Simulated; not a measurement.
Reactions of CH$_{5}$BN$_{2}$, SMILES `N=CBN`.

Program: an electronic-structure code. Geometries: PBE0-D4/def2-TZVP. ΔE: electronic, gas phase. CCSD(T)/CBS is the MP2 limit (def2-TZVPP, def2-QZVPP) plus CCSD(T) − MP2 in def2-TZVPP, frozen cores. This one scheme is used for every species. Functionals use def2-TZVPP. For Se outer-core shells are correlated without core-valence functions, which leaves a few kJ/mol of doubt a bond. Scalar relativity is left out up to krypton. One conformer a species, not always the lowest.

```csv
reaction,B2PLYP (kJ/mol),HF/CBS(def2) (kJ/mol),MP2/CBS(def2) (kJ/mol),CCSD/CBS(def2) (kJ/mol)
`N=CBN` + `[SiH3][SeH]` → `NB[Se][SiH3]` + `C=N`,-52,-46,-64,-56
`N=CBN` + `NBO` → `N=COBN` + `BN`,14,13,19,21
`N=CBN` + SiH₄ → `N=CB[SiH3]` + NH₃,176,176,173,168
`N=CBN` + H₂O → `NBO` + `C=N`,-116,-128,-109,-110
`N=CBN` + `COC` → `COCBC=N` + NH₃,143,141,138,136
```

Question: Give the CCSD(T)/CBS values in the same order. (Best estimate.)

Answer: Computed: -58, 20, 168, -108, 137 kJ/mol.

Largest T1 diagnostic: 0.014, for `N=COBN`.

Wall-clock times of runs on species here: PBE0-D4/def2-TZVP vibrational analysis (11 runs), 0.8 s to 4 min each. They ran on 2 to 4 threads of various AMD EPYC and Arm Neoverse processors (where recorded). Some shared hosts; development build.
